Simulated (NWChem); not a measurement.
|  | SMILES | formula | geometry optimised at |
|---|---|---|---|
| A | [NH2][V](=[O])([F])[F] | VNH2OF2 | PBE0/def2-SVP |
| B | N(/C=C)=C\C#C | C5H5N | B3LYP/6-31G* (spherical d) |
| C | [Se](S)O | H2SeSO | PBE0/def2-SVP |
| D | O=C[Si@H]1N=CO1 | C2H3NO2Si | PBE-D3(BJ)/def2-SVP |

**Question.** Rank by dipole moment, lowest first, as NWChem gives it at B3LYP/pcseg-2. Flexible species stand in one conformer each, which need not be the lowest.

**Answer.** C (0.59 D), B (1.40 D), D (1.69 D), A (3.46 D)
